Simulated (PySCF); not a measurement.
C3H9AlS, SMILES C[S][Al]([CH3])[CH3].

Geometry optimised at PBE-D3(BJ)/def2-SVP. The structure was generated by enumeration; whether it is a known compound was not checked. The values are those of a single conformer.

Two levels are set side by side: PBE/def2-TZVP (PySCF) and B3LYP/def2-TZVP (PySCF). Same geometry, gas phase. Differences are taken from unrounded values.

```tsv
quantity	B3LYP
orbital gap (eV)	6.02
highest occupied level (eV)	-6.61
lowest empty level (eV)	-0.59
dipole moment (D)	1.64
mean polarisability (bohr³)	85.6
```

Question: What does PBE give, and how far is it from B3LYP? (Estimate from the structure and the level; the computed values follow.)

Answer: 
```json
[
 {"quantity": "orbital gap (eV)", "PBE": "4.54", "PBE minus B3LYP": "-1.48"},
 {"quantity": "highest occupied level (eV)", "PBE": "-5.69", "PBE minus B3LYP": "0.92"},
 {"quantity": "lowest empty level (eV)", "PBE": "-1.15", "PBE minus B3LYP": "-0.56"},
 {"quantity": "dipole moment (D)", "PBE": "1.61", "PBE minus B3LYP": "-0.03"},
 {"quantity": "mean polarisability (bohr³)", "PBE": "88.4", "PBE minus B3LYP": "2.8"}
]
```

Without exact exchange PBE keeps part of each electron's self-repulsion, which lifts occupied levels and narrows the gap. Loosely held outer electrons make PBE densities more polarisable. Differences between two approximate levels are no errors against the true value.

Rough cost on one machine, each run with all the roots and properties that it gave: B3LYP against PBE within a factor of 2.
